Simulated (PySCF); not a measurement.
Assignment exercise: C$_{8}$H$_{8}$BrP

Cartesian coordinates in Å; atom numbers follow the order of the lines, from 1:
```xyz
18

Br    0.4019   -2.8288   -0.7773
C     1.1471   -1.1317   -0.3491
C     2.5188   -1.0863   -0.1431
P     3.4359    0.3336    0.2552
C     2.1565    1.5022    0.2778
C     0.8149    1.2358    0.0322
C     0.2802   -0.0245   -0.2670
C    -1.1789   -0.1911   -0.5118
C    -2.0883   -0.6647    0.5920
C    -2.2055    0.7336    0.0680
H     3.0750   -2.0237   -0.2359
H     2.4359    2.5379    0.4981
H     0.1092    2.0714    0.0618
H    -1.4082   -0.6052   -1.5003
H    -1.6412   -0.7978    1.5808
H    -2.8579   -1.3982    0.3402
H    -3.0648    0.9879   -0.5572
H    -1.8751    1.5465    0.7197
```

[PySCF: shieldings: GIAO PBE0/pcSseg-1; PBE0-D3(BJ)/def2-SVP geometry; one computed conformer; no solvent; non-relativistic Hamiltonian; equivalent nuclei averaged]

Referencing at the same level of theory: $^{13}$C (184.41 ppm) and $^{1}$H (31.27 ppm) against TMS.

Task: Assign these signals to the numbered atoms. $^{13}$C{$^{1}$H} NMR (computed): δ 167.1 (CH), 162.5 (CH), 153.6 (C), 151.1 (C), 140.9 (CH), 22.1 (CH), 9.4 (CH2).

Result: 
```tsv
δ (ppm)	atoms	environment	reason
167.1	C3	ring CH next to a ring phosphorus	–
162.5	C5	ring CH next to a ring phosphorus	–
153.6	C2	aromatic carbon bearing bromine	–
151.1	C7	substituted aromatic carbon	–
140.9	C6	aromatic CH	–
22.1	C8	three-membered-ring carbon	carbons of three-membered rings are unusually shielded
9.4	C9/C10	three-membered-ring carbon	–
```

Task: Assign these signals to the numbered atoms. $^{1}$H NMR (400 MHz, computed): δ 9.08 (m, 1H), 8.74 (m, 1H), 7.80 (m, 1H), 2.06 (m, 1H), 1.06 (m, 2H), 0.66 (m, 2H).

Result: 
| δ (ppm) | atoms | environment | reason |
| --- | --- | --- | --- |
| 9.08 | H11 | hydrogen on a ring CH next to a ring phosphorus | – |
| 8.74 | H12 | hydrogen on a ring CH next to a ring phosphorus | – |
| 7.80 | H13 | hydrogen on an aromatic CH | it sits in the deshielding region of the aromatic ring current |
| 2.06 | H14 | hydrogen on a three-membered-ring carbon | – |
| 1.06 | H16/H17 | hydrogen on a three-membered-ring carbon | cyclopropane-type protons are shielded by the ring |
| 0.66 | H15/H18 | hydrogen on a three-membered-ring carbon | – |

Spin–orbit coupling is missing: it shields a carbon bonded to bromine, so the measured shift of such a carbon is lower than the computed one. Splittings by $^{31}$P in the carbon and heteronuclear signals aren't shown, as no couplings were computed. Shifts are as computed. Against solution values, carbons near 30 ppm lie about +2 ppm off and those near 130 ppm about +5 ppm; carbons on Br a further +13 ppm (rms about the fit 1.9 ppm; single classes can miss by 10 ppm). Of 1328 compounds with measured shifts, 309 miss one by over three times the rms of a fit or turn the order of signals round; such compounds aren't used in these exercises. Signals without a measured value on file couldn't be tested in this way; 1H shifts scatter by 0.2 ppm about their fit, and single ones miss by 0.5 ppm. Multiplicities follow the n + 1 count of equivalent neighbours, as no J values were calculated; m marks all less simple cases, F and P coupling included.

Cost: the PBE0/pcSseg-1 NMR shielding run behind this (18 atoms in its input) took 63 s of wall time on one thread of Arm Neoverse V1, with a peak memory of 1.2 GiB. The host was shared with other jobs, which can slow a run.
